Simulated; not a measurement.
`O=C/C=C\O` and `O/C=C\CBr` differ in one atom or group.

PBE0-D4/def2-TZVP geometries, multiplicity 1. Each molecule was computed in one conformer, which needn't be the lowest.

Scalar relativity is left out up to krypton.

| property | `O=C/C=C\O` |
| --- | --- |
| LUMO energy (PBE/def2-TZVPP) / eV | -2.71 |
| LUMO energy (PBE0/def2-TZVPP) / eV | -1.76 |
| HOMO–LUMO gap (PBE0/def2-TZVPP) / eV | 5.69 |
| HOMO–LUMO gap (ωB97M-V/def2-TZVPP) / eV | 10.01 |
| size of the dipole moment (ωB97M-V/def2-TZVPP) / D | 2.62 |
| size of the dipole moment (PBE/def2-TZVPP) / D | 2.44 |

Q: Give the same properties after the change, and the shifts. (An estimate is asked.)

A: the program gave:
| property | `O/C=C\CBr` | shift |
| --- | --- | --- |
| LUMO energy (PBE/def2-TZVPP) / eV | -1.42 | 1.29 |
| LUMO energy (PBE0/def2-TZVPP) / eV | -0.47 | 1.29 |
| HOMO–LUMO gap (PBE0/def2-TZVPP) / eV | 6.36 | 0.67 |
| HOMO–LUMO gap (ωB97M-V/def2-TZVPP) / eV | 10.56 | 0.55 |
| size of the dipole moment (ωB97M-V/def2-TZVPP) / D | 3.74 | 1.12 |
| size of the dipole moment (PBE/def2-TZVPP) / D | 3.76 | 1.32 |

With PBE0 the HOMO rises by 0.64 eV and the LUMO rises by 1.29 eV, so the gap widens by about 0.65 eV. PBE moves the HOMO by 0.53 eV and ωB97M-V by 0.60 eV. Dipoles are sizes alone; their direction can turn.

Spin–orbit coupling is left out; it splits and shifts lone-pair levels of the heavy atoms by tenths of an eV.

Positive LUMOs are unbound, so they and the gaps depend on the basis.

Wall times of runs on species here (9 to 10 atoms): PBE0-D4/def2-TZVPP single point (2 runs), 2.3 to 3.2 s each on 2 to 4 threads; B97M-V/def2-TZVPP single point, 5.5 s on 2 threads; PBE0-D4/def2-TZVP relaxation (2 runs), 21 to 39 s each on 2 to 4 threads; PBE0-D4/def2-TZVP vibrational analysis, 84 s on 2 threads. The processor was Arm Neoverse V1 (where recorded). Some hosts were shared, so the times are rough. The program was a development build.
